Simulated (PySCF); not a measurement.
These 2 structures share the formula C6H4F4. Level of theory: PBE0-D3(BJ)/def2-SVP geometry optimisation, gas phase in PySCF 2.14.0. Energies are electronic, without zero-point or thermal terms, for one conformer each. No frequencies were run at this level. Point groups hold within 0.08 Å.

Question: Order them by energy at this level, lowest first, and give relative energies in kcal/mol.
A. `[F:1][C:2]1=[CH:3][CH2:4][C@@H:5]1[C:6]([F:7])=[C:8]([F:9])[F:10]` with C4–C5–C6–F7 -51°
B. `[CH2:1]=[CH:2]/[C:3](=[CH:4]/[F:5])[C:6]([F:7])=[C:8]([F:9])[F:10]` with C1–C2–C3–C4 176°, C2–C3–C6–F7 -46°

Answer: B (0.0), A (1.3).

As drawn, the higher has a four-membered ring, which the lower lacks. Neighbours under 2.5 kcal/mol apart (C=C/C(=C/F)C(F)=C(F)F and FC1=CC[C@@H]1C(F)=C(F)F) can change places with a better method, another conformer or zero-point energy.

| SMILES | E (Eh) | E rel (kcal/mol) | dipole (D) | point group | A, B, C (MHz) |
| --- | --- | --- | --- | --- | --- |
| C=C/C(=C/F)C(F)=C(F)F | -629.20954 | 0.0 | 2.13 | C1 | 1596, 1167, 784.8 |
| FC1=CC[C@@H]1C(F)=C(F)F | -629.20751 | 1.3 | 1.98 | C1 | 2363, 780.5, 769.9 |

Question: As an exercise, what shares would exp(−E/RT) give at 500 K from these electronic energies alone (no entropy, no degeneracies)?

Answer: RT = 0.994 kcal/mol: C=C/C(=C/F)C(F)=C(F)F 78.3 %, FC1=CC[C@@H]1C(F)=C(F)F 21.7 %.

Timing: of two timed runs behind this (PBE0-D3(BJ)/def2-SVP geometry optimisation; inputs of 14 atoms), the shorter needed 90 s of wall time and the longer 2.4 min, on one thread of Arm Neoverse V1 or Arm Neoverse V2. The hosts were shared with other jobs, which can slow a run.
